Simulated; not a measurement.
Reaction (atomization): `C=[N][SnH2][CH3]` → 2 C• + 7 H• + N• + Sn•

Calculated with an electronic-structure code (gas phase, PBE0-D4/def2-TZVP geometries, no zero-point term in ΔE). CBS: MP2 limit from def2 TZ/QZ plus the TZ coupled-cluster correction, frozen cores. This one scheme is used for every species, atoms too. Open shells (•) are unrestricted, without spin–orbit coupling. Spin–orbit coupling would lower the free atoms: a little for C; strongly for Sn. def2 core potentials past Kr. Bonds to Sn are less sure, by a few kJ/mol each and by 10 to 20 or more in all where they break to atoms, as the def2 sets lack core-valence functions. Each species was taken in one conformer, which may not be the lowest.

`C=[N][SnH2][CH3]`:

```xyz
11

C    -0.550    2.160    0.827
N    -0.151    1.519   -0.178
Sn   -0.626   -0.477   -0.360
C     1.226   -1.521   -0.511
H    -1.161    1.752    1.651
H    -0.289    3.223    0.934
H    -1.531   -0.928    1.032
H    -1.563   -0.632   -1.779
H     1.801   -1.113   -1.342
H     1.794   -1.398    0.410
H     1.051   -2.583   -0.685
```

| level | ΔE (kJ/mol) |
| --- | --- |
| MP2/def2-TZVPP | 3627.7 |
| HF/CBS(def2) | 2619.7 |

Problem. What does CCSD(T)/CBS give? (An estimate is asked.)

Solution. The program gave: +3721.2 kJ/mol. The listed levels differ from it by -93.5, -1101.5 kJ/mol.

Largest T1 diagnostic among the species: 0.013.

The D4 term adds +32.8 kJ/mol with B3LYP and +17.2 kJ/mol with PBE0; it sums over pairs of atoms, weighted by their polarisabilities, and B3LYP, whose exchange is more repulsive, gets the larger term. In def2-TZVPP, CCSD(T) changes the Hartree–Fock value by +1010.3 kJ/mol (the triples alone add +59.8 kJ/mol) and MP2 changes it by +1015.6 kJ/mol; breaking electron pairs costs correlation energy, which Hartree–Fock lacks.

B3LYP here is the variant with VWN-RPA as its local correlation; programs differ in this.

For atomizations the MP2-based limit and the directly extrapolated one differ by several kJ/mol either way, and by 10 to 25 for some Ge, Se and Sn compounds, so smaller differences from it don't rank the levels.

Wall times of runs on species here (11 atoms): PBE0-D4/def2-TZVPP single point, 2.4 s; PBE0-D4/def2-TZVP relaxation, 22 s; CCSD(T)/def2-TZVPP single point, 2.7 min. They ran on 4 threads of Arm Neoverse V2. The hosts were shared with other jobs. The program was a development build.
